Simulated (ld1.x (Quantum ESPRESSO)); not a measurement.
## Configuration tests for Po (TM)

```json
{
  "Element": "polonium",
  "Generator": "ld1.x (Quantum ESPRESSO) 7.5",
  "Type": "norm-conserving Troullier–Martins (Kleinman–Bylander form)",
  "Functional": "BLYP",
  "Relativity": "scalar-relativistic",
  "Frozen core": "[Xe] 4f14 5d10",
  "Valence charge": "6",
  "Reference configuration": "6s2 6p3.5 (charge +0.5)",
  "Partial waves": "6p (bound): rc 1.15 bohr; 6d channel at -0.05 Ry: rc 1.40 bohr; 6s (bound): rc 1.40 bohr",
  "Local potential": "the s channel",
  "Core correction": "a·sin(br)/r model core, default radius (core density twice the valence density)"
}
```

Energies are relative to the spin-unpolarised reference configuration 6s2 6p3.5; without spin polarisation the order of configurations can differ from experiment. Not all tests gave a result: 4 of 7 tests not solved or not reliable (2 of them converged, to errors over 20 eV). Left out of the table: 6s2 6p4 (solver errors, printed error -141 eV); 6s1 6p5 (converged, but collapsed or in another state, printed error -63.9 eV); 6s1 6p4 (converged, but collapsed or in another state, printed error -59.7 eV); 6s2 6p4.3 (solver errors, printed error -99.0 eV). The frozen-core shift is the all-electron ΔE with the core orbitals held at their reference shape minus the fully relaxed ΔE.

```csv
valence configuration,charge,ΔE all-electron (eV),error AE − PS (meV),frozen-core shift (meV)
6s2 6p3,+1,5.463,-14,+5.0
6s2 6p2,+2,22.372,-141,+49
6s2 6p0,+4,82.561,-398,+476
```

Levels in the configuration 6s2 6p2:

```
level  all-electron (eV)  pseudo (eV)
   6s            -33.877      -33.981
   6p            -21.102      -21.288
```

ld1.x printed “convergence not achieved” for 3 of the counted tests; their residual had stalled under 1e-8, short of the target of 1e-14.

An occupied level of the Bessel-basis test differs from the generator's by 0.26 Ry, so cutoffs and ghosts were not judged.

The run behind this took 12 s (wall time) on one thread (processor not recorded).
